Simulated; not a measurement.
All-electron atom: Ho+ in [Xe] 4f11 6s1 (the NIST ground configuration). Method: scalar-relativistic Kohn-Sham, PBE, spin-polarised, spherical densities, point nucleus; open shells are filled with parallel spins first (spin-orbit coupling, left out, can overturn this in heavy ions); computed with a radial shooting solver on a logarithmic mesh with Libxc functionals.

Normalised radial functions P(r) = r R(r), r in bohr:

r	5s up	5p up
0.001182	0.0544	0.0015
0.001387	0.0616	0.0019
0.001615	0.0691	0.0025
0.00188	0.0773	0.0032
0.002188	0.0862	0.0041
0.002548	0.0957	0.0053
0.002966	0.1058	0.0069
0.003481	0.1167	0.0090
0.004052	0.1272	0.0116
0.004717	0.1375	0.0150
0.005491	0.1471	0.0192
0.006393	0.1554	0.0246
0.007442	0.1615	0.0314
0.008734	0.1646	0.0404
0.01017	0.1632	0.0509
0.01184	0.1562	0.0637
0.01378	0.1423	0.0790
0.01604	0.1200	0.0968
0.01867	0.0884	0.1171
0.02174	0.0471	0.1394
0.02551	-0.0065	0.1639
0.0297	-0.0648	0.1863
0.03458	-0.1265	0.2052
0.04025	-0.1853	0.2171
0.04686	-0.2327	0.2175
0.05455	-0.2588	0.2017
0.06402	-0.2516	0.1627
0.07453	-0.2035	0.1018
0.08676	-0.1127	0.0187
0.101	0.0139	-0.0802
0.1176	0.1575	-0.1818
0.1369	0.2880	-0.2666
0.1606	0.3701	-0.3124
0.187	0.3596	-0.2924
0.2177	0.2450	-0.1995
0.2535	0.0382	-0.0407
0.2951	-0.2138	0.1546
0.3435	-0.4373	0.3381
0.4031	-0.5544	0.4572
0.4693	-0.4957	0.4529
0.5463	-0.2657	0.3177
0.636	0.0855	0.0719
0.7404	0.4712	-0.2338
0.8619	0.7983	-0.5351
1.003	0.9983	-0.7731
1.178	1.0423	-0.9128
1.371	0.9438	-0.9281
1.596	0.7573	-0.8443
1.858	0.5410	-0.6949
2.163	0.3437	-0.5194
2.518	0.1931	-0.3522
2.955	0.0911	-0.2095
3.44	0.0383	-0.1140
4.005	0.0136	-0.0545
4.662	0.0039	-0.0224
5.427	0.0009	-0.0077
6.318	0.0002	-0.0022
7.414	0.0000	-0.0005
8.632	0.0000	-0.0001
10.05	0.0000	0.0000
11.7	0.0000	0.0000

5s up: eigenvalue -57.519 eV, 4 radial nodes at r = 0.0251, 0.0995, 0.260, 0.615 bohr, <r> = 1.27 bohr, 90 % of the charge inside 1.84 bohr. 5p up: eigenvalue -32.861 eV, 3 radial nodes at r = 0.0894, 0.262, 0.660 bohr, <r> = 1.51 bohr, 90 % of the charge inside 2.24 bohr.

Timing: the calculation behind this took 0.4 s of wall time on one thread of Arm Neoverse N1. The host was shared with other jobs.
